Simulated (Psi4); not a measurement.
CuF, singlet, geometry from GFN2-xTB (such geometries of metal compounds can be far from the true shape).

Here is a job for Psi4.
```
memory 2 GB

molecule {
0 1
  Cu   -0.00000000   -0.00000000   -0.40615773
  F     0.00000000    0.00000000    1.30873047
}

set basis def2-tzvp
set scf_type pk
set puream true
set d_convergence 1e-8

energy('scf')
print_variables()
```

What dipole moment does HF/def2-TZVP run with Psi4 give?

6.24 D

Predict the number of basis functions from HF/def2-TZVP.

76
